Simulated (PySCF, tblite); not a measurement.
Isomers of C7H14NOP. Calculated harmonic vibrations of the isolated species, GFN2-xTB (tblite), most abundant isotopes, no scaling. The method is semi-empirical: single wavenumbers can be off by several per cent or more. One conformer each.

Electronic energies: PBE0/pcSseg-1 single points on the GFN2-xTB geometries (PySCF, gas phase).

| SMILES | electronic energy, lowest = 0 (kcal/mol) |
| --- | --- |
| CCP1(=N)CCC(=O)CC1 | 14.9 |
| CC(C)(C)[P@@](C)(=O)CC#N | 0.0 |
| CC(=O)C/P=C(/C)N(C)C | 33.4 |

**Question.** How do GFN2-xTB zero-point energies change the relative energies?

**Answer.** 
```csv
SMILES,ZPE (kcal/mol),of it from modes above 1550 cm⁻¹,electronic (kcal/mol),"with ZPE, lowest = 0 (kcal/mol)",lowest mode (cm⁻¹),rings
CC(C)(C)[P@@](C)(=O)CC#N,123.8,63.6,0.0,0.0,25,0
CCP1(=N)CCC(=O)CC1,124.8,62.7,14.9,16.0,51,1
CC(=O)C/P=C(/C)N(C)C,124.6,62.5,33.4,34.3,40,0
```

The zero-point energies span 1.0 kcal/mol, from `CC(C)(C)[P@@](C)(=O)CC#N` to `CCP1(=N)CCC(=O)CC1`. The order is unchanged.

**Question.** And how do the electronic energies of GFN2-xTB itself compare?

**Answer.** `CC(C)(C)[P@@](C)(=O)CC#N` 0.0; `CCP1(=N)CCC(=O)CC1` 19.9; `CC(=O)C/P=C(/C)N(C)C` 41.6 kcal/mol, lowest = 0. Against the energies above, taken from the same isomer `CC(C)(C)[P@@](C)(=O)CC#N`, the largest difference is 8.2 kcal/mol.

Wall-clock times with 24 atoms in the input: PBE0/pcSseg-1 NMR shielding in PySCF (3 runs), 58 to 73 s each. They ran on one thread of Arm Neoverse V1 or Arm Neoverse V2. The times give a sense of scale. The hosts were shared, so the times are rough.
